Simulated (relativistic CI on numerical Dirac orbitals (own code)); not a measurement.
**Energy levels of Fm²⁺**

These numbers are calculated, not measured: Dirac-Coulomb-Breit CI, separate exchange-only KLI orbitals for each configuration, QED by a radiative potential, valence Slater integrals scaled by 0.85, P86 correlation estimate, and configurations built on the next ion tied to the tabulated ionisation energy (semi-empirical) (own radial code, finite nucleus).

Configuration list (outside the closed core [Xe] 4f14 5d10 6s2): 5f12.6p6, 5f11.6p6.6d, 5f11.6p6.7s, 5f11.6p6.7p, 5f11.6p6.7d, 5f11.6p6.8s, 5f11.6p6.6f, 5f11.6p6.7f, 5f10.6p6.7s2, 5f10.6p6.6d.7s, 5f12.6p5.6d, 5f11.6p6.8p, 5f10.6p6.7s.7p, 5f11.6p6.8d, 5f11.6p6.5g, 5f14.6p4, 5f11.6p6.8f, 5f12.6p5.6f, 5f13.6p5, 5f12.6p5.7s. Levels of other configurations are missing.

The lowest level is 5f12.6p6 3H_6, with 97 % of that term; Hund's rules for 5f12.6p6 give 3H with J = 6, in agreement.

```csv
No.,Configuration,Term,J,E (cm⁻¹),%,Next component (%)
1,5f12.6p6,3H,6,0.0,97,3 1I
2,5f12.6p6,3F,4,3115.0,59,35 1G
3,5f12.6p6,1D,2,12573.2,47,40 3F
4,5f12.6p6,3H,5,12909.1,99,
5,5f12.6p6,3H,4,16209.7,35,35 3F
6,5f12.6p6,3F,3,17211.2,99,
7,5f11(4I°).7s,5I°,8,23250.8,89,10 3K°
8,5f11(4I°).7s,3I°,7,24828.1,65,23 5I°
9,5f12.6p6,3P,2,26724.4,53,42 3F
10,5f12.6p6,3P,0,28476.5,79,20 1S
11,5f12.6p6,3H,4,28667.1,59,34 1G
12,5f11(4I°).6d,5G°,6,28973.6,66,14 5H°
13,5f11(4I°).6d,5H°,7,30474.6,71,14 5I°
14,5f12.6p6,1I,6,31160.6,97,3 3H
15,5f11(4I°).6d,3L°,9,32273.1,44,28 5L°
16,5f11(2G°).7s,3G°,5,32396.7,40,38 5F°
17,5f11(4F°).7s,3F°,4,33228.7,25,21 1G°
18,5f11(4I°).6d,5I°,8,33399.7,44,26 5K°
19,5f12.6p6,3P,1,33607.0,99,1 5f11.6p6.7p 3P
20,5f11(2H°).7s,3H°,6,34255.1,48,21 5G°
21,5f11(4I°).6d,5L°,10,34362.9,89,11 3M°
22,5f11(2H°).7s,1H°,5,34659.0,23,22 3H°
23,5f11(4I°).6d,5K°,9,36134.0,68,29 3L°
24,5f11(4I°).7s,5I°,7,36418.0,71,25 3I°
25,5f11(4I°).6d,5G°,5,36794.9,35,22 3G°
26,5f11(2P°).7s,3P°,2,36808.8,35,28 5S°
27,5f11(4I°).7s,3I°,6,37142.8,53,36 5I°
28,5f11(2D°).7s,3D°,1,37397.2,31,22 1P°
29,5f11(2G°).6d,3F°,4,37398.1,28,23 5D°
30,5f11(4I°).6d,3K°,8,37810.4,43,39 5I°
31,5f11(4I°).6d,5H°,6,37838.9,26,24 3H°
32,5f11(4I°).6d,3I°,7,38597.0,41,17 5H°
33,5f11(2G°).6d,3F°,3,39666.9,28,20 3D°
34,5f12.6p6,1D,2,39794.3,47,34 3P
35,5f11(2G°).6d,3G°,5,39848.3,26,21 5F°
36,5f11.6p6.6d,3H°,6,41138.8,23,17 5H°
37,5f11(2H°).6d,3G°,5,41543.5,28,22 3H°
38,5f11(2D°).6d,3F°,2,41687.6,36,25 3D°
39,5f11(2G°).6d,3G°,4,42497.1,25,24 3F°
40,5f11(2H°).6d,3I°,7,43105.3,27,15 5H°
41,5f11(4I°).6d,3G°,5,43329.7,31,18 5H°
42,5f11(2G°).6d,3H°,6,43341.9,27,22 3I°
43,5f11(4I°).7s,5I°,4,43954.4,33,27 3H°
44,5f11(2D°).7s,3D°,3,44093.8,29,18 5F°
45,5f11(4F°).7s,5F°,5,44326.6,27,17 3I°
```

Energies count from the lowest computed level; ° marks odd parity. Percentages are summed over parent terms; the parents shown are those of the largest component, closed shells are left out there.

The mean weight of the leading LS term, summed over parents, in these 45 levels is 50 %, and that of the leading jj configuration (from the same eigenvectors) 79 %, so jj coupling describes them better and the LS labels are nominal.

Configurations that consist of the next ion and one excited electron were tied to the tabulated ionisation energy; Rydberg ones are usually within 1,000 to 3,000 cm⁻¹ and the lowest ones within about 6,000 (9,000 in d shells), while levels on excited terms of the next ion carry the error of that term, and the other configurations can be misplaced by 10,000 cm⁻¹ or more. Rates follow the energies as ν³ (E1, M1) or ν⁵ (E2), so rates, branching and lifetimes can be off by large factors. The fine structure of a lone outer electron comes out too small, for d and f at times inverted, and misplaced configurations move strength between like terms.

LS names give the leading component of a level, which can be under half, so a name can repeat, a term be missing and a line seem to break the LS rules.

Timing: the run behind this took 20 s of wall time on one thread (processor not recorded).
